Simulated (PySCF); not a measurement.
Al(H)(F)2(SH2) (AlF2H3S), SMILES S.[F][AlH][F] (of its parts, which are bonded in the computed structure), neutral, multiplicity 1. Atoms are numbered in the order given.

```xyz
7

Al     0.8200     0.4621     0.0000
H      1.0267     2.0181     0.0000
F      1.0510    -0.4120     1.4165
F      1.0510    -0.4120    -1.4165
S     -1.7164     0.0681     0.0000
H     -1.5710    -0.8489     0.9856
H     -1.5710    -0.8489    -0.9856
```
Charge 0, spin multiplicity 1.

Coordinates come from a TPSSh-D3(BJ)/def2-SVP optimisation.

Computed with PySCF with HF/pcSseg-1.

GIAO shieldings, no solvent; atoms alike by connectivity are averaged. δ = σ(ref) − σ: ¹H against TMS (σ = 31.99 ppm); ¹⁹F against CFCl3 (σ = 238.5 ppm); ³³S against H2S (σ = 725.2 ppm), references at their B3LYP-D3(BJ)/def2-TZVP geometries, non-relativistic.

Estimate the chemical shifts. (An estimate is asked for; the answer gives what the named calculation found.)


```tsv
nucleus	atoms	count	δ (ppm)
¹H	H2	1	4.19
¹H	H6, H7	2	3.58
¹⁹F	F3, F4	2	-140.6
³³S	S5	1	34.3
```
